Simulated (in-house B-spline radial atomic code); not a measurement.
RPA and G0W0 on BHandHLYP: Mc

Configuration [Rn] 5f14 6d10 7s2 7p3, highest spin, mean-field start BHandHLYP. Computed with an all-electron radial atomic-structure program (B-spline basis): all electrons, scalar-relativistic (spin-free one-electron X2C), finite nucleus, each spin shell either full or empty, empty states to l = 9 with an (l + 1/2)⁻⁴ tail; G0W0 by contour deformation at full frequency.

Without the two-electron picture change, the correlation of inner shells comes somewhat too large for so heavy an element.

Spin-orbit coupling, left out, splits p levels strongly here.

Command:
```bash
python run_gw.py task.json out
```
Settings (radii: box in bohr, nucleus in fm):
```
Z                        115
electrons                115
configuration            [Rn] 5f14 6d10 7s2 7p3
hamiltonian              x2c
method                   bhandhlyp
lmax                     9
rms_radius               6.10357
spin_polarised           True
box_radius               40
intervals                71
```

Time taken, with all properties: 33 s on 1 thread of Arm Neoverse N1, on a shared host.

Energies (hartree):

```csv
term,value
mean-field total,-50564.16242
Hartree-Fock functional on these orbitals,-50550.20449
direct second order,-12.329
second-order exchange,2.9573
SOSEX correction,2.8191
```

Q: What is the RPA correlation energy, and what remains with SOSEX?

A: RPA gives -10.964 hartree (-2.59 eV per electron); RPA + SOSEX gives -8.1451, and the second-order doubles -9.3712 hartree (no singles). SOSEX takes back 26 % of the RPA value.

Quasi-particle levels (eV):

```json
{"level": "7p up", "occupied": "yes", "mean field": "-6.468", "Σx - vxc": "-1.55", "Σc": "?", "QP weight": "?", "G0W0": "?"}
{"level": "7s down", "occupied": "yes", "mean field": "-19.560", "Σx - vxc": "-1.15", "Σc": "-0.99", "QP weight": "0.873", "G0W0": "-21.701"}
{"level": "7p down", "occupied": "no", "mean field": "-1.802", "Σx - vxc": "2.84", "Σc": "-1.74", "QP weight": "0.929", "G0W0": "-0.695"}
```

G0W0 = mean field + (Σx - vxc) + Σc, with Σc (partial-wave tail included) taken at the quasi-particle energy. Only the outer levels were computed. Levels of low weight are left out.

Q: Where does G0W0 put 7p up?

A: At -8.426 eV, with Σc = -0.41 eV and a quasi-particle weight of 0.919.
